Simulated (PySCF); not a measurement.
Input and output

Ce(OCH3)3(H2O) (singlet in the valence; each metal's 4f electrons, 1 of them, lie in its core potential, out of spins and levels). PySCF 2.14.0, RKS TPSS, Ce lcecp-1-SVP with ECP47, O def2-SVP, C def2-SVP, H def2-SVP; non-relativistic Hamiltonian with scalar-relativistic core potentials where named; density fitting; no spin-orbit coupling. Purpose: level TPSS.

```python
mol = gto.M(atom='''
Ce     0.08378    -0.08378     0.07346
O      1.19988     1.44838     1.14828
C      1.96287     2.30073     1.91340
H      2.63288     2.93693     1.29754
H      1.34330     2.99241     2.52262
H      2.61748     1.75797     2.62700
O     -1.44838    -1.19988     1.14828
C     -2.30073    -1.96287     1.91340
H     -2.93693    -2.63288     1.29754
H     -1.75797    -2.61748     2.62700
H     -2.99241    -1.34330     2.52262
O      1.20604    -1.20604    -1.41058
C      1.97028    -1.97028    -2.26164
H      1.75306    -1.75306    -3.32867
H      3.05865    -1.80034    -2.12364
H      1.80034    -3.05865    -2.12364
O     -1.44692     1.44692    -1.36416
H     -1.25125     2.34256    -1.66365
H     -2.34256     1.25125    -1.66365''',
    basis={'Ce': 'lcecp-1-SVP', 'O': 'def2-SVP', 'C': 'def2-SVP', 'H': 'def2-SVP'},
    ecp={'Ce': 'lcecp-1-SVP'},
    charge=0, spin=0)
mf = dft.RKS(mol, xc='TPSS')
mf.grids.atom_grid = (75, 302)  # f atoms: unpruned, at least (60, 302)
mf = mf.density_fit()  # fitting sets: Ce AutoAux, O def2-universal-JKFIT, C def2-universal-JKFIT, H def2-universal-JKFIT
mf.conv_tol = 1e-08; mf.max_cycle = 55
mf.kernel(dm0)  # dm0: converged density of the relaxed state
mf.nuc_grad_method().kernel()
```

Run from Python with OMP_NUM_THREADS=4; the lines above give its settings. Where DIIS fails, smearing, a level shift and second-order steps follow.
It took 25 s on 4 threads of Arm Neoverse V2, with other jobs on the host, from an already converged density.

Problem. Where do the frontier levels lie, over both spins?

Solution. HOMO -4.96 eV, LUMO -1.28 eV. The 4f levels lie in the core potential and are missing.

Problem. What are the Mulliken charges and spins?

Solution. 
```csv
atom,charge (e),spin (e)
Ce1,1.103,0.000
O2,-0.591,0.000
C3,0.202,0.000
H4,-0.014,0.000
H5,-0.013,0.000
H6,-0.007,0.000
O7,-0.591,0.000
C8,0.202,0.000
H9,-0.014,0.000
H10,-0.007,0.000
H11,-0.013,0.000
O12,-0.590,0.000
C13,0.202,0.000
H14,-0.015,0.000
H15,-0.009,0.000
H16,-0.009,0.000
O17,-0.265,0.000
H18,0.214,0.000
H19,0.214,0.000
```
The spin of the 4f electrons in the core isn't counted.

Problem. What forces act on the atoms (eV/Å)?

Solution. 
```
Ce  -0.07  0.07 -0.06
O   -0.22 -0.23 -0.22
C    0.28  0.31  0.29
H    0.08  0.08 -0.09
H   -0.09  0.08  0.07
H    0.07 -0.08  0.08
O    0.23  0.22 -0.22
C   -0.31 -0.28  0.29
H   -0.08 -0.08 -0.09
H    0.08 -0.07  0.08
H   -0.08  0.09  0.07
O   -0.21  0.21  0.23
C    0.28 -0.28 -0.31
H   -0.04  0.04 -0.13
H    0.14  0.03  0.03
H   -0.03 -0.14  0.03
O    0.32 -0.32  0.27
H    0.09  0.45 -0.15
H   -0.45 -0.09 -0.15
```
Forces carry noise of the integration grid, about 0.01 to 0.03 eV/Å.

The geometry was relaxed with PBE0 (Ce lcecp-1-SVP with ECP47, O def2-SVP, C def2-SVP, H def2-SVP).

An lcecp potential fixes the number of 4f electrons, so in runs with it no electron can move into or out of that shell.
